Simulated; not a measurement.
# Molecular dynamics of Nb₂₇NO

Input:

```yaml
accuracy: low
crystal:
  lattice:
    - [9.9, 0.0, 0.0]
    - [0.0, 9.9, 0.0]
    - [0.0, 0.0, 16.3]
  atoms:
    - { symbol: Nb, position: [0.0, 0.0, 0.0613497] }
    - { symbol: Nb, position: [0.3333333, 0.0, 0.0613497] }
    - { symbol: Nb, position: [0.6666667, 0.0, 0.0613497] }
    - { symbol: Nb, position: [0.0, 0.3333333, 0.0613497] }
    - { symbol: Nb, position: [0.3333333, 0.3333333, 0.0613497] }
    - { symbol: Nb, position: [0.6666667, 0.3333333, 0.0613497] }
    - { symbol: Nb, position: [0.0, 0.6666667, 0.0613497] }
    - { symbol: Nb, position: [0.3333333, 0.6666667, 0.0613497] }
    - { symbol: Nb, position: [0.6666667, 0.6666667, 0.0613497] }
    - { symbol: Nb, position: [0.1666667, 0.1666667, 0.1625767] }
    - { symbol: Nb, position: [0.5, 0.1666667, 0.1625767] }
    - { symbol: Nb, position: [0.8333333, 0.1666667, 0.1625767] }
    - { symbol: Nb, position: [0.1666667, 0.5, 0.1625767] }
    - { symbol: Nb, position: [0.5, 0.5, 0.1625767] }
    - { symbol: Nb, position: [0.8333333, 0.5, 0.1625767] }
    - { symbol: Nb, position: [0.1666667, 0.8333333, 0.1625767] }
    - { symbol: Nb, position: [0.5, 0.8333333, 0.1625767] }
    - { symbol: Nb, position: [0.8333333, 0.8333333, 0.1625767] }
    - { symbol: Nb, position: [0.0, 0.0, 0.2638037] }
    - { symbol: Nb, position: [0.3333333, 0.0, 0.2638037] }
    - { symbol: Nb, position: [0.6666667, 0.0, 0.2638037] }
    - { symbol: Nb, position: [0.0, 0.3333333, 0.2638037] }
    - { symbol: Nb, position: [0.3333333, 0.3333333, 0.2638037] }
    - { symbol: Nb, position: [0.6666667, 0.3333333, 0.2638037] }
    - { symbol: Nb, position: [0.0, 0.6666667, 0.2638037] }
    - { symbol: Nb, position: [0.3333333, 0.6666667, 0.2638037] }
    - { symbol: Nb, position: [0.6666667, 0.6666667, 0.2638037] }
    - { symbol: "N", position: [0.2264461, 0.4471531, 0.5239761] }
    - { symbol: O, position: [0.2264461, 0.4471531, 0.5963687] }
basis:
  ecutwfc: 420.0
kpoints:
  mp_grid: { grid: [1, 1, 1] }
hamiltonian:
  xc: pbe
scf:
  occupations: { method: fermi_dirac, width: 0.1 }
  lower_state_search: "off"
  convergence: { dr2_threshold: 0.001 }
  max_iter: 93
md:
  timestep: 1
  n_steps: 200
  ensemble: nve
  initial_velocities: zero
  seed: 475481
  initial_site_velocities:
    - { site: 27, velocity: [0.005486, 0.0, -0.015072] }
    - { site: 28, velocity: [0.005486, 0.0, -0.015072] }
  constraints: [{ sites: [0, 1, 2, 3, 4, 5, 6, 7, 8] }]
```

Run as:

```bash
$ dft run input.yaml --threads 4 --pin off --max-ram 10240MiB --backend cpu --events-out ev --progress --plain --runs-dir out
```

It starts from an unrelaxed structure (largest force component 1.63 eV/Å).

Output, in part (step lines):

```
md step     0: t =     0.00 fs  T =   154.7 K  F+E_penalty+E_count = -123828.27297246 eV  E_kin = 0.400029 eV  conserved = -123827.87294353 eV  (16 SCF iters)
md step     1: t =     1.00 fs  T =   156.2 K  F+E_penalty+E_count = -123828.27625627 eV  E_kin = 0.403756 eV  conserved = -123827.87250065 eV  (4 SCF iters)
md step     2: t =     2.00 fs  T =   159.5 K  F+E_penalty+E_count = -123828.28434995 eV  E_kin = 0.412239 eV  conserved = -123827.87211075 eV  (5 SCF iters)
md step     3: t =     3.00 fs  T =   163.9 K  F+E_penalty+E_count = -123828.29618243 eV  E_kin = 0.423743 eV  conserved = -123827.87243903 eV  (6 SCF iters)
md step     4: t =     4.00 fs  T =   168.8 K  F+E_penalty+E_count = -123828.30836086 eV  E_kin = 0.436300 eV  conserved = -123827.87206102 eV  (4 SCF iters)
md step     5: t =     5.00 fs  T =   173.4 K  F+E_penalty+E_count = -123828.32068077 eV  E_kin = 0.448216 eV  conserved = -123827.87246457 eV  (5 SCF iters)
md step     6: t =     6.00 fs  T =   177.4 K  F+E_penalty+E_count = -123828.33078298 eV  E_kin = 0.458743 eV  conserved = -123827.87203981 eV  (2 SCF iters)
md step     7: t =     7.00 fs  T =   181.3 K  F+E_penalty+E_count = -123828.34088446 eV  E_kin = 0.468596 eV  conserved = -123827.87228811 eV  (4 SCF iters)
[... lines left out ...]
md step   200: t =   200.00 fs  T =  1206.0 K  F+E_penalty+E_count = -123830.98018747 eV  E_kin = 3.117828 eV  conserved = -123827.86235961 eV  (5 SCF iters)
```

The steps, from the saved trajectory:

| time (fs) | T (K) | potential energy less start (eV) | conserved less start (meV/atom) |
| --- | --- | --- | --- |
| 0 | 155 | 0.000 | 0.00 |
| 6 | 177 | -0.058 | 0.03 |
| 12 | 221 | -0.169 | 0.05 |
| 18 | 286 | -0.338 | 0.06 |
| 24 | 378 | -0.575 | 0.05 |
| 30 | 468 | -0.808 | 0.07 |
| 36 | 567 | -1.063 | 0.06 |
| 42 | 662 | -1.309 | 0.09 |
| 48 | 741 | -1.514 | 0.10 |
| 54 | 826 | -1.732 | 0.10 |
| 60 | 900 | -1.923 | 0.10 |
| 66 | 974 | -2.115 | 0.10 |
| 72 | 1053 | -2.319 | 0.13 |
| 78 | 1115 | -2.478 | 0.16 |
| 84 | 1174 | -2.630 | 0.18 |
| 90 | 1214 | -2.734 | 0.19 |
| 96 | 1231 | -2.777 | 0.19 |
| 102 | 1241 | -2.803 | 0.19 |
| 108 | 1231 | -2.775 | 0.21 |
| 114 | 1233 | -2.781 | 0.23 |
| 120 | 1259 | -2.847 | 0.26 |
| 126 | 1338 | -3.050 | 0.27 |
| 132 | 1447 | -3.332 | 0.26 |
| 138 | 1319 | -3.006 | 0.16 |
| 144 | 621 | -1.198 | 0.30 |
| 150 | 308 | -0.382 | 0.50 |
| 156 | 856 | -1.806 | 0.20 |
| 162 | 902 | -1.920 | 0.37 |
| 168 | 870 | -1.840 | 0.33 |
| 174 | 759 | -1.548 | 0.46 |
| 180 | 852 | -1.792 | 0.38 |
| 186 | 870 | -1.837 | 0.42 |
| 192 | 1047 | -2.297 | 0.37 |
| 198 | 1135 | -2.520 | 0.44 |

All steps were run. The conserved energy stayed within 0.58 meV per atom of its start (net change 0.36 meV per atom), so the integration is sound. A run of 0.2 ps of so small a system gives no equilibrium averages. The SCF threshold is loose, so the forces are noisy. Limits of this set-up: coarse k mesh, thin slab, slab without dipole correction, a typed lattice constant that wasn't relaxed here, low accuracy level.

Mean squared displacements from the first frame to the last: Nb 0.11 Å², N 7.09 Å², O 10.46 Å².

Last frame:

```xyz
29
Lattice="9.9000 0.0000 0.0000 0.0000 9.9000 0.0000 0.0000 0.0000 16.3000" Properties=species:S:1:pos:R:3
Nb 0.000 0.000 1.000
Nb 3.300 0.000 1.000
Nb 6.600 0.000 1.000
Nb 0.000 3.300 1.000
Nb 3.300 3.300 1.000
Nb 6.600 3.300 1.000
Nb 0.000 6.600 1.000
Nb 3.300 6.600 1.000
Nb 6.600 6.600 1.000
Nb 1.612 1.615 2.362
Nb 4.984 1.617 2.367
Nb 8.247 1.651 2.381
Nb 1.640 4.961 2.372
Nb 4.957 4.966 2.367
Nb 8.250 4.949 2.374
Nb 1.657 8.238 2.389
Nb 4.944 8.237 2.387
Nb 8.249 8.260 2.387
Nb -0.003 0.007 3.804
Nb 3.298 -0.029 3.825
Nb 6.595 0.008 3.803
Nb -0.029 3.283 3.824
Nb 3.315 3.135 3.652
Nb 6.615 3.297 3.832
Nb -0.003 6.605 3.790
Nb 3.302 6.575 3.870
Nb 6.609 6.608 3.788
N 3.348 4.624 6.127
O 3.497 5.472 6.929
```

Time of the run: 7.8 min on 4 threads of Intel(R) Xeon(R) 6975P-C (Granite Rapids), on a shared host, peak memory 1.6 GiB.
